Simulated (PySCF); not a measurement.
A geometry optimisation on `[H][Au]<-[n]1ccc[nH]1` (Au(pzH)H).

Computed with PBE0-D3(BJ)/def2-SVP geometry optimisation, gas phase, def2 core potentials past Kr (PySCF 2.14.0). Start geometry: GFN2-xTB. A driver script takes a list of jobs; this job's settings line and coordinates (Å) are shown.

Input:
```
{"job": {"xc": "PBE0", "basis": "def2-SVP", "d3": "d3bj", "grid": 1, "maxiter": 30, "shake": 0.03, "kind": "geom"}, "charge": 0, "multiplicity": 1}
Au    -0.016080    -0.010870    -2.720930
N     -0.070360     0.058100    -0.618690
C     -0.825720     0.771030     0.219130
C     -0.329270     0.435960     1.547210
C      0.530050    -0.560280     1.398520
N      0.719600    -0.708410     0.104210
H     -1.450130     1.492240    -0.099060
H     -0.790900     0.847460     2.446030
H      1.077780    -1.077410     2.225390
H      1.358560    -1.363880    -0.318080
H     -0.105470     0.030570    -4.152820
```

Output:
```
step   0  E = -362.11547894  max force = 0.092570
step   1  E = -362.13127629  max force = 0.055750
step   2  E = -362.13355469  max force = 0.045330
step   3  E = -362.14250295  max force = 0.012081
step   4  E = -362.14073193  max force = 0.025761
step   5  E = -362.14375659  max force = 0.003284
step   6  E = -362.14385607  max force = 0.000894
step   7  E = -362.14387254  max force = 0.000645
step   8  E = -362.14387552  max force = 0.000427
optimisation converged
```

Energies in Eh; «max force» is the largest Cartesian gradient component in Eh/bohr.

Task: At which steps does the energy rise by more than 1e-5 Eh?

Result: At step 4 (+1.77 mEh).

Task: Give the first gradient maximum in eV/Å.

Result: With 1 Eh/bohr = 51.422 eV/Å, 4.760 eV/Å.

Main results: final energy -362.14388 Eh after 8 steps; dipole 6.84 D.

The run took 47 s of wall time on an Intel Xeon 6975P-C with one thread, shared host, and the process peaked at 0.48 GiB of memory.
Labels such as C1 count atoms from 1, the log's own numbers from 0.
